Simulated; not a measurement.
Consider the hydrogenolysis of a C–C bond: `BC(C)CO` + H₂ → `BCCO` + CH₄.

Program: an electronic-structure code. Geometries: PBE0-D4/def2-TZVP. ΔE: electronic, gas phase. CCSD(T)/CBS is the MP2 limit (def2-TZVPP, def2-QZVPP) plus CCSD(T) − MP2 in def2-TZVPP, frozen cores. This one scheme is used for every species. One conformer a species, not always the lowest. Close contacts that the SMILES don't draw, and that count in the energies: O···B 1.76 Å in `BC(C)CO`.

| species | CCSD(T)/CBS(def2) energy (Eh) |
| --- | --- |
| `BC(C)CO` | -219.51549 |
| H₂ | -1.17544 |
| `BCCO` | -180.25388 |
| CH₄ | -40.46206 |

(1) Work out ΔE.

Largest T1 diagnostic among the species: 0.010.

Results:

(1) ΔE = (-180.25388) + (-40.46206) − (-219.51549) − (-1.17544) = -0.02501 Eh = -65.7 kJ/mol.

In def2-TZVPP, CCSD(T) changes the Hartree–Fock value by +54.5 kJ/mol (the triples alone add +9.0 kJ/mol) and MP2 changes it by +60.4 kJ/mol. From PBE to PBE0 (25 % exact exchange), in def2-TZVPP and without D4, ΔE moves by −5.1 kJ/mol. The D4 term adds +11.9 kJ/mol with B3LYP and +6.4 kJ/mol with PBE0; it sums over pairs of atoms, weighted by their polarisabilities, and B3LYP, whose exchange is more repulsive, gets the larger term.

B3LYP here is the variant with VWN-RPA as its local correlation; programs differ in this.

Wall-clock times of runs on species here (2 to 14 atoms): PBE0-D4/def2-TZVPP single point (4 runs), 0.05 to 3.3 s each; CCSD(T)/def2-TZVPP single point (4 runs), 0.1 s to 4.2 min each. They ran on 2 to 4 threads of Arm Neoverse V2 or Intel Xeon 6975P-C (where recorded). Some hosts were shared, and the program was a development build.
